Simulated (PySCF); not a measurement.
**Assignment exercise: C3H11NOSi4**

Molfile (atoms numbered from 1):
```
C3H11NOSi4
     RDKit          3D

 20 19  0  0  0  0  0  0  0  0999 V2000
   -3.4417   -0.8788   -0.2744 C   0  0  0  0  0  0  0  0  0  0  0  0
   -2.6081    0.1304   -0.0700 C   0  0  0  0  0  0  0  0  0  0  0  0
   -0.8629   -0.0485    0.6286 Si  0  0  2  0  0  4  0  0  0  0  0  0
   -0.6623   -1.4560    1.4331 O   0  0  0  0  0  0  0  0  0  0  0  0
   -0.8095    1.3574    1.8769 C   0  0  0  0  0  0  0  0  0  0  0  0
   -0.7119    2.2383    2.6042 N   0  0  0  0  0  0  0  0  0  0  0  0
    1.0003   -0.0152   -0.7639 Si  0  0  0  0  0  4  0  0  0  0  0  0
    1.8568    2.1443   -0.9616 Si  0  0  0  0  0  4  0  0  0  0  0  0
    2.5547   -1.6563   -0.1858 Si  0  0  0  0  0  4  0  0  0  0  0  0
   -3.1792   -1.8926   -0.0127 H   0  0  0  0  0  0  0  0  0  0  0  0
   -4.4211   -0.7470   -0.7085 H   0  0  0  0  0  0  0  0  0  0  0  0
   -2.9219    1.1246   -0.3647 H   0  0  0  0  0  0  0  0  0  0  0  0
   -1.2794   -1.7754    2.0879 H   0  0  0  0  0  0  0  0  0  0  0  0
    0.4473   -0.3719   -2.0978 H   0  0  0  0  0  0  0  0  0  0  0  0
    2.1193    2.5015   -2.3571 H   0  0  0  0  0  0  0  0  0  0  0  0
    3.1353    2.2756   -0.2592 H   0  0  0  0  0  0  0  0  0  0  0  0
    0.9575    3.1682   -0.4270 H   0  0  0  0  0  0  0  0  0  0  0  0
    1.9990   -2.7554    0.6032 H   0  0  0  0  0  0  0  0  0  0  0  0
    3.6388   -1.0668    0.6081 H   0  0  0  0  0  0  0  0  0  0  0  0
    3.1839   -2.2656   -1.3624 H   0  0  0  0  0  0  0  0  0  0  0  0
  1  2  2  0
  2  3  1  0
  3  4  1  0
  3  5  1  1
  5  6  3  0
  3  7  1  0
  7  8  1  0
  7  9  1  0
  1 10  1  0
  1 11  1  0
  2 12  1  0
  4 13  1  0
  7 14  1  0
  8 15  1  0
  8 16  1  0
  8 17  1  0
  9 18  1  0
  9 19  1  0
  9 20  1  0
M  END
```

- GFN2-xTB structure
- GIAO PBE0/pcSseg-1 shieldings
- code: PySCF
- non-relativistic Hamiltonian, in vacuum, one conformer, averaged over atoms made equivalent by symmetry, fast rotation or ring inversion

δ = σ(ref) − σ, references computed at the same level: ¹³C (σref 186.93) and ¹H (σref 31.72) vs TMS.

Q: Assign these signals to the numbered atoms. ¹³C{¹H} NMR (computed): δ 144.6 (CH), 143.1 (CH2), 127.7 (C).

A: 
144.6 → C2, alkene CH: the olefinic region
143.1 → C1, terminal =CH2 carbon: as expected for a trigonal carbon in a double bond
127.7 → C5, nitrile carbon: C≡N carbons fall here, among the sp2 signals but without a proton

C2 and C1 lie closer than the usual error of such a calculation, so a measured spectrum could show them in the other order.

Q: Assign these signals to the numbered atoms. ¹H NMR (500 MHz, computed): δ 6.62 (m, 1H), 6.41 (m, 1H), 6.21 (m, 1H), 3.78 (d, 3H), 3.69 (d, 3H), 3.25 (m, 1H), 1.94 (br s, 1H).

A: 
| δ (ppm) | atoms | environment | reason |
| --- | --- | --- | --- |
| 6.62 | H11 | hydrogen on a terminal =CH2 carbon | a vinylic proton, deshielded by the sp2 carbon and the C=C anisotropy |
| 6.41 | H12 | hydrogen on an alkene CH | attached to an sp2 carbon and in the plane of the double bond |
| 6.21 | H10 | hydrogen on a terminal =CH2 carbon | olefinic region |
| 3.78 | H18/H19/H20 | hydrogen on a silicon bonded to Si | – |
| 3.69 | H15/H16/H17 | hydrogen on a silicon bonded to Si | – |
| 3.25 | H14 | hydrogen on a silicon bonded to 3 Si | – |
| 1.94 | H13 | hydrogen on an oxygen bonded to Si | labile proton, position sensitive to the medium |

H18/H19/H20 and H15/H16/H17 lie closer than the usual error of such a calculation, so a measured spectrum could show them in the other order.

Exchangeable OH/NH protons stand at their gas-phase positions; hydrogen bonding in a real sample shifts them, mostly to higher δ. Shifts are as computed. Against solution values, carbons near 30 ppm lie about +3 ppm off and those near 130 ppm about +5 ppm. Of 1309 compounds with measured shifts, 239 miss one by over three times the rms of a fit or turn the order of signals round; such compounds aren't used in these exercises. No couplings were computed; multiplicities are counted from neighbouring protons, with m where these are inequivalent, close in shift, in a saturated or five-membered ring or joined by F or P, and br s for small geminal =CH2 splittings.

Time and hardware: the PBE0/pcSseg-1 NMR shielding run behind this (20 atoms in its input) took 2.1 min of wall time on one thread of Arm Neoverse N1, with a peak memory of 1.1 GiB. The host was shared with other jobs.
